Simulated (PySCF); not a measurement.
[Gd(Cp)]2+ at several levels of theory

Computed with PySCF 2.14.0 (density fitting, no spin-orbit coupling) at the geometry relaxed with PBE0:

```xyz
11
[Gd(Cp)]2+ (singlet in the valence; each metal's 4f electrons, 7 of them, lie in its core potential, out of spins and levels)
Gd    0.0000    0.0000   -0.6069
C     1.2103    0.0000    1.6183
C     0.3740    1.1511    1.6183
C    -0.9792    0.7114    1.6183
C    -0.9792   -0.7114    1.6183
C     0.3740   -1.1511    1.6183
H     2.3048    0.0000    1.6648
H     0.7122    2.1920    1.6648
H    -1.8646    1.3547    1.6648
H    -1.8646   -1.3547    1.6648
H     0.7122   -2.1920    1.6648
```

| level | basis | state | HOMO (eV) | gap (eV) | charge on Gd1 (e) | population of f-type functions on Gd1 (polarisation alone where 4f lies in the core) | dipole about the centre of mass (D) | largest force component (eV/Å) |
| --- | --- | --- | --- | --- | --- | --- | --- | --- |
| PBE0 | Gd lcecp-1-SVP with ECP53, C def2-SVP, H def2-SVP | singlet | -17.10 | 4.86 | 1.52 | 0.03 | 2.79 | 0.00 |
| TPSSh | the same | singlet | -16.48 | 3.85 | 1.51 | 0.03 | 2.69 | 0.29 |
| BP86 | the same | singlet | -16.23 | 3.00 | 1.43 | 0.03 | 2.36 | 0.39 |

In the lcecp rows the 4f levels are missing from HOMO and gap, and the state counts the valence alone.

Charges are Mulliken's, which hang on the basis. The relaxation used the grid (50, 194), these runs (75, 302) or, all-electron (x2c bases, spin-free X2C Hamiltonian), (99, 590).

**Question.** What does PBE0 with Gd lcecp-1-TZVP with ECP53, C def2-TZVP, H def2-TZVP give here?

**Answer.** state singlet, HOMO (eV) -16.94, gap (eV) 4.84, charge on Gd1 (e) 1.75, population of f-type functions on Gd1 (polarisation alone where 4f lies in the core) 0.03, dipole about the centre of mass (D) 2.64, largest force component (eV/Å) 0.35. Time: 25 s on 2 threads of Intel(R) Xeon(R) 6975P-C (Granite Rapids) (shared host), from free ions and atoms.

In the first row's basis the gap widens with exact exchange: 3.0 eV for BP86 (none); 3.9 to 4.9 eV for TPSSh, PBE0 (a fixed share).

An lcecp potential fixes the number of 4f electrons, so in runs with it no electron can move into or out of that shell.
